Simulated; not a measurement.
Consider the ligand exchange at a B–C bond: `CSCB(N)F` + NH₃ → `NB(N)F` + `CSC`.

Gas-phase electronic energies from the program, PBE0-D4/def2-TZVP geometries. CCSD(T)/CBS is the MP2 limit (def2-TZVPP, def2-QZVPP) plus CCSD(T) − MP2 in def2-TZVPP, frozen cores. This one scheme is used for every species. Functionals use def2-TZVPP. Each species was taken in one conformer, which may not be the lowest.

`CSCB(N)F`:

Cartesian coordinates in Å:
```
C 2.426 0.179 -0.237
S 0.880 0.591 0.577
C -0.306 0.004 -0.640
B -1.770 -0.078 -0.058
N -2.058 -0.155 1.300
F -2.789 -0.105 -0.934
H 3.233 0.497 0.424
H 2.521 0.708 -1.187
H 2.509 -0.896 -0.404
H -0.021 -1.006 -0.961
H -0.292 0.639 -1.531
H -1.335 -0.153 1.998
H -2.997 -0.223 1.654
```

NH₃:

Z-matrix (Å, degrees):
```
N
H 1 1.013
H 1 1.013 2 107.1
H 1 1.013 2 107.1 3 -114.5
```

`NB(N)F`:

```xyz
8

N     1.034    0.522    0.513
B    -0.081    0.293   -0.319
N    -0.956   -0.806   -0.204
F    -0.328    1.191   -1.295
H     1.623    1.324    0.384
H     1.309   -0.078    1.266
H    -0.867   -1.530    0.483
H    -1.735   -0.917   -0.827
```

`CSC`:

```xyz
9

C     0.620    0.433   -1.142
S    -0.967    0.599   -0.319
C    -0.653   -0.412    1.131
H     1.430    0.827   -0.524
H     0.568    1.014   -2.063
H     0.826   -0.609   -1.396
H     0.169   -0.009    1.725
H    -1.561   -0.399    1.736
H    -0.433   -1.445    0.852
```

```tsv
level	ΔE (eV)
PBE0	-0.84
SCS-MP2/def2-TZVPP	-0.82
CCSD(T)/def2-TZVPP	-0.78
HF/CBS(def2)	-1.01
```

**Question.** What does CCSD(T)/CBS give? (Estimate.)

**Answer.** The program gave: -0.78 eV. The listed levels differ from it by -0.06, -0.04, 0.00, -0.23 eV.

Largest T1 diagnostic among the species: 0.011.

In def2-TZVPP, CCSD(T) changes the Hartree–Fock value by +0.22 eV (the triples alone add +0.04 eV) and MP2 changes it by +0.21 eV. The D4 term adds +0.06 eV with B3LYP and +0.04 eV with PBE0; it sums over pairs of atoms, weighted by their polarisabilities, and B3LYP, whose exchange is more repulsive, gets the larger term. From PBE to PBE0 (25 % exact exchange), in def2-TZVPP and without D4, ΔE moves by −0.04 eV.

B3LYP here is the variant with VWN-RPA as its local correlation; programs differ in this.

CCSD(T)/CBS has its own doubt, a few kJ/mol and more with outer-core shells, so smaller differences from it don't rank the levels.

Wall times of runs on species here (4 to 13 atoms): PBE0-D4/def2-TZVPP single point (4 runs), 0.46 to 2.3 s each on 2 threads, plus one NVIDIA H100 GPU for one of the runs; PBE0-D4/def2-TZVP relaxation (4 runs), 2.4 to 20 s each on 2 threads, plus one NVIDIA H100 GPU for one of the runs; MP2/def2-QZVPP single point (3 runs), 3.4 to 13 s each on 2 threads, plus one NVIDIA H100 GPU for one of the runs; PBE0-D4/def2-TZVP vibrational analysis (3 runs), 7.5 to 67 s each on 2 threads. The processor was AMD EPYC 7R13 (where recorded). Some hosts and some GPUs were shared, so the times are rough. The program was a development build.
